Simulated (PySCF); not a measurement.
Ground-state electric properties of a mixed set of molecules.

All values: CAM-B3LYP/def2-SVPD (PySCF) at PBE0-D3(BJ)/def2-SVP geometries, gas phase, one conformer each. Core orbitals are frozen in the response; Δα² is half the sum of the squared differences of the principal polarisabilities. Atoms past krypton carry effective core potentials. The calculation is non-relativistic apart from the core potentials, for gallium and germanium too.

(1) Rank by polarisability anisotropy Δα, lowest first.
A. `[CH3:1][C@H:2]1[CH2:3][CH2:4][O:5][CH2:6]1` with C1–C2–C3–C4 142°, C2–C3–C4–O5 6°, C3–C4–O5–C6 -29°, C4–O5–C6–C2 42°
B. ZrICl3 (`[Cl][Zr]([Cl])([Cl])[I]`)
C. `[CH3:1][S:2][GaH:3][CH:4]1[CH2:5][CH2:6]1` with C1–S2–Ga3–C4 -177°, S2–Ga3–C4–C5 -31°
D. `[SiH3][C@H](Cl)[GeH3]`
E. `[CH:1]#[C:2][CH2:3][C:4](=[CH2:5])[O:6][CH:7]=[O:8]` with C2–C3–C4–C5 117°, C3–C4–O6–C7 174°, C4–O6–C7–O8 2°
F. `[cH:1]1[cH:2][cH:3][n:4]([B:5]2[O:6][CH2:7][CH2:8][O:9]2)[cH:10]1` with C3–N4–B5–O6 0°

(2) Rank by mean static polarisability, lowest first.
A. `C#CCC(=C)OC=O`
B. `[GaH]([CH]1CC1)[S]C`
C. `CC([SiH2]C)(Cl)C`
D. `[SiH3][C@H](Cl)[GeH3]`
E. `[Cl][Zr]([Cl])([Cl])[I]`
F. `[C@@H]1(C)COCC1`

(3) Rank by dipole moment, highest first.
A. `[CH3:1][C@H:2]1[CH2:3][CH2:4][O:5][CH2:6]1` with C1–C2–C3–C4 142°, C2–C3–C4–O5 6°, C3–C4–O5–C6 -29°, C4–O5–C6–C2 42°
B. `[cH:1]1[cH:2][cH:3][n:4]([B:5]2[O:6][CH2:7][CH2:8][O:9]2)[cH:10]1` with C3–N4–B5–O6 0°
C. `[CH3:1][S:2][GaH:3][CH:4]1[CH2:5][CH2:6]1` with C1–S2–Ga3–C4 -177°, S2–Ga3–C4–C5 -31°
D. ZrICl3 (`[Cl][Zr]([Cl])([Cl])[I]`)

## Answers

(1) A (1.61 Å³), D (2.83 Å³), B (3.65 Å³), E (4.30 Å³), C (5.45 Å³), F (7.80 Å³).

(2) F (9.27 Å³), A (11.37 Å³), D (12.71 Å³), C (13.44 Å³), B (14.36 Å³), E (17.47 Å³).

(3) B (3.21 D), A (1.74 D), C (1.18 D), D (0.38 D).

All values together:

```tsv
SMILES	formula	μ (D)	HOMO (eV)	LUMO (eV)	α (Å³)	Δα (Å³)	electrons	α per electron (Å³)	ΔSCF removal energy (eV)
C[S][GaH][CH]1CC1	C4H9GaS	1.18	-8.17	-0.13	14.36	5.45	80	0.179	8.93
[Cl][Zr]([Cl])([Cl])[I]	Cl3IZr	0.38	-9.64	-1.89	17.47	3.65	144	0.121	10.47
C[SiH2]C(C)(C)Cl	C4H11ClSi	1.83	-9.19	1.08	13.44	1.44	66	0.204	9.92
c1ccn(B2OCCO2)c1	C6H8BNO2	3.21	-7.42	0.79	13.71	7.80	72	0.190	8.15
C#CCC(=C)OC=O	C6H6O2	1.81	-8.96	0.32	11.37	4.30	58	0.196	9.73
[SiH3][C@H](Cl)[GeH3]	CH7ClGeSi	1.59	-9.33	0.66	12.71	2.83	76	0.167	10.12
C[C@H]1CCOC1	C5H10O	1.74	-8.75	1.34	9.27	1.61	48	0.193	–
```

Conformers: `[CH3:1][S:2][GaH:3][CH:4]1[CH2:5][CH2:6]1` with C1–S2–Ga3–C4 -177°, S2–Ga3–C4–C5 -31°; `[CH3:1][SiH2:2][C:3]([CH3:4])([CH3:5])[Cl:6]` with C1–Si2–C3–C4 56°; `[cH:1]1[cH:2][cH:3][n:4]([B:5]2[O:6][CH2:7][CH2:8][O:9]2)[cH:10]1` with C3–N4–B5–O6 0°; `[CH:1]#[C:2][CH2:3][C:4](=[CH2:5])[O:6][CH:7]=[O:8]` with C2–C3–C4–C5 117°, C3–C4–O6–C7 174°, C4–O6–C7–O8 2°; `[CH3:1][C@H:2]1[CH2:3][CH2:4][O:5][CH2:6]1` with C1–C2–C3–C4 142°, C2–C3–C4–O5 6°, C3–C4–O5–C6 -29°, C4–O5–C6–C2 42°.

A dash marks a removal energy that wasn't run or isn't settled.

By how much does the ΔSCF value exceed −ε(HOMO) over the species that have both?

By 0.73 to 0.83 eV, 0.77 eV on average, over 6 species.

Time and hardware: 7 timed runs behind this (TDDFT CAM-B3LYP/def2-SVPD; inputs of 5 to 18 atoms) needed 54 s to 5.2 min of wall time each (median 3.6 min), on one thread of various AMD EPYC, Arm Neoverse and Intel Xeon processors (where recorded). Some hosts were shared, so the times are rough.
